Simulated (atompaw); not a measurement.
**Scattering properties, PAW (atompaw) potential for radon**

* Element: Rn
* Generator: atompaw 4.2.0.5
* Type: PAW
* Functional: PBEsol
* Relativity: scalar-relativistic
* Frozen core: [Kr] 4d10 4f14
* Valence charge: 26
* Reference configuration: 5s2 5p6 5d10 6s2 6p4 (charge +2)
* Partial waves: 5s (bound): rc 1.00 bohr; 6s (bound): rc 1.15 bohr; 5p (bound): rc 1.15 bohr; 6p (bound): rc 1.55 bohr; 5d (bound): rc 1.55 bohr; 5d channel at -3.35 Ry: rc 1.55 bohr
* Local potential: troulliermartins scheme with l = 3 at 0 Ry, radius 1.05 bohr
* Core correction: smooth core density matched at 0.90 bohr
* Augmentation charge: sinc compensation charge, radius 1.40 bohr; PAW radius 1.55 bohr; waves and projectors: custom polynom gramschmidtortho

The phase is arctan(r·u′/u) with u = r·R(r), unwrapped; energies in Ry, scanned from -18 to 5 Ry. A pole is an energy at which the radial function vanishes at the test radius. The pseudo phase is shifted by a multiple of π to meet the all-electron one at the reference energy, and phase errors are pseudo minus all-electron; the curves can meet again beyond the range given. Levels narrower than the energy grid can be missing from the lists of poles.

Question: For each channel, where are the poles, and over which energies does the pseudopotential scatter like the atom?

Answer:

```tsv
channel	radius (bohr)	reference energy (Ry)	poles, all-electron	poles, pseudo	unbroken range about the reference energy with phases within 0.05 rad	phase error 1 Ry above the reference energy (rad)
s	1.55	-2.99	-16.05	-16.05, -1.50	below -1.5	-0.001
p	1.55	-1.84	-10.24	-10.24, 4.52	below 0.2	-0.005
d	1.55	-4.86	-3.18	-3.18	below 4.8	-0.000
```

Phases in the p channel:

```tsv
E (Ry)	all-electron	pseudo
-18.00	1.378	1.375
-17.04	1.367	1.364
-16.08	1.353	1.349
-15.12	1.334	1.330
-14.16	1.305	1.301
-13.20	1.253	1.248
-12.24	1.108	1.100
-11.28	-0.492	-0.502
-10.32	-1.553	-1.554
-9.36	-1.676	-1.679
-8.40	-1.731	-1.734
-7.44	-1.769	-1.772
-6.48	-1.804	-1.807
-5.52	-1.840	-1.844
-4.56	-1.883	-1.886
-3.60	-1.938	-1.940
-2.64	-2.015	-2.016
-1.68	-2.132	-2.132
-0.72	-2.332	-2.339
0.24	-2.706	-2.762
1.20	-3.319	-3.516
2.16	-3.877	-4.129
3.12	-4.191	-4.444
4.08	-4.362	-4.636
```

Timing: the atompaw run behind this needed 41 s of wall time on one thread (processor not recorded).
